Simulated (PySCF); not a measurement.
Species: In(SeMe2)Cl3, C2H6Cl3InSe.
Cartesian coordinates in Å at the PBE0-D3(BJ)/def2-SVP level; atoms count from 1:
```
atom  x, y, z in Å
In1    0.813    0.715   -1.787
Se2    0.465    0.657    0.918
C3     0.781   -1.247    1.119
C4    -1.471    0.635    0.752
H5     0.285   -1.777    0.294
H6     0.408   -1.573    2.098
H7     1.867   -1.392    1.060
H8    -1.756   -0.143    0.031
H9    -1.918    0.461    1.739
H10   -1.757    1.622    0.364
Cl11   3.124    0.532   -2.127
Cl12  -0.366    2.706   -2.204
Cl13  -0.444   -1.245   -2.235
```

Method used: PBE0-D3(BJ)/def2-SVP geometry optimisation, gas phase, def2 core potentials past Kr (PySCF).

Which atoms are bound to In1, and at what distances?

4 atoms: Cl11 2.343 Å, Cl12 2.351 Å, Cl13 2.371 Å, Se2 2.728 Å. The nearest atom not counted as bound is H8, at 3.26 Å.

List the angles at In1.

| angle | degrees | distance of the outer atoms (Å) |
| --- | --- | --- |
| Cl11–In1–Cl12 | 122.4 | 4.11 |
| Cl11–In1–Cl13 | 115.5 | 3.99 |
| Cl12–In1–Cl13 | 113.6 | 3.95 |
| Se2–In1–Cl11 | 105.5 | 4.04 |
| Se2–In1–Cl12 | 97.5 | 3.82 |
| Se2–In1–Cl13 | 95.9 | 3.79 |

Describe the arrangement about In1 in numbers.

Angles from 95.9° to 122.4°; τ4 = (360° − α − β)/141° = 0.87 with α and β the two widest (0 for a square, 1 for a tetrahedron). The In–Cl distances aren't all alike: 2.343 to 2.371 Å.

What are the other bond lengths?

Se2–C3, Se2–C4 1.942 Å; C3–H5 and 5 like bonds 1.098 Å.

Give some angles away from the centre.

In1–Se2–C3 95.9°, In1–Se2–C4 92.5°, C3–Se2–C4 99.2°.

What are the rotational constants (commonest isotopes, rigid rotor)?

A = 768.5, B = 520.9, C = 485.1 MHz: an asymmetric top.

Point group: C1 (no symmetry element, even within 0.4 Å). Charge 0, singlet. PBE0-D3(BJ)/def2-SVP frequencies: not computed here.

The PBE0-D3(BJ)/def2-SVP geometry optimisation behind this (13 atoms in its input) took 7.8 min of wall time on one thread of Arm Neoverse V1, with a peak memory of 0.85 GiB. The host was shared with other jobs, which can slow a run.
